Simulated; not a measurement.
Reactions of `C[O][Zr]([OH])([OH])[SH]`.

Computed with an electronic-structure code on PBE0-D4/def2-TZVP structures; ΔE is electronic, products minus reactants. CCSD(T)/CBS is the MP2 limit (def2-TZVPP, def2-QZVPP) plus CCSD(T) − MP2 in def2-TZVPP, frozen cores. This one scheme is used for every species. DFT in def2-TZVPP. Triplets are unrestricted, without spin–orbit coupling. def2 core potentials past Kr. For Zr outer-core shells are correlated without core-valence functions, which leaves a few kJ/mol of doubt a bond. One conformer a species, not always the lowest.

| reaction | PBE0-D4 (kJ/mol) | CCSD/CBS(def2) (kJ/mol) |
| --- | --- | --- |
| `C[O][Zr]([OH])([OH])[SH]` + `O[SiH2][SiH](O)F` → `CO[SiH2][SiH](O)F` + `[OH][Zr]([OH])([OH])[SH]` | 12 | 10 |
| `C[O][Zr]([OH])([OH])[SH]` + HCl → `[OH][Zr]([OH])([SH])[Cl]` + CH₃OH | -33 | -28 |
| `C[O][Zr]([OH])([OH])[SH]` + `CCCN` → `CCC(C)N` + `[OH][Zr]([OH])([OH])[SH]` | -52 | -57 |
| `C[O][Zr]([OH])([OH])[SH]` + H₂O → `[OH][Zr]([OH])([OH])[SH]` + CH₃OH | 12 | 13 |
| `C[O][Zr]([OH])([OH])[SH]` → `[CH2]` (triplet) + `[OH][Zr]([OH])([OH])[SH]` | 390 | 378 |
| `C[O][Zr]([OH])([OH])[SH]` + H–F → `[OH][Zr]([OH])([F])[SH]` + CH₃OH | -41 | -36 |
| `C[O][Zr]([OH])([OH])[SH]` + H₂S → `[OH][Zr]([OH])([SH])[SH]` + CH₃OH | 34 | 42 |

Q: Give the CCSD(T)/CBS values in the same order. (An estimate is asked.)

A: The calculation gave: 11, -28, -58, 15, 390, -34, 40 kJ/mol.

Largest T1 diagnostic: 0.017, for `[OH][Zr]([OH])([SH])[SH]`.

Wall-clock times of runs on species here (2 to 16 atoms): PBE0-D4/def2-TZVPP single point (15 runs), 0.15 to 12 s each on 2 to 4 threads, plus one NVIDIA H100 GPU for one of the runs; PBE0-D4/def2-TZVP vibrational analysis (11 runs), 0.8 s to 4 min each on 2 to 4 threads, plus one NVIDIA H100 GPU for one of the runs. They ran on various AMD EPYC, Arm Neoverse and Intel Xeon processors (where recorded). Some hosts and some GPUs were shared, and the program was a development build.
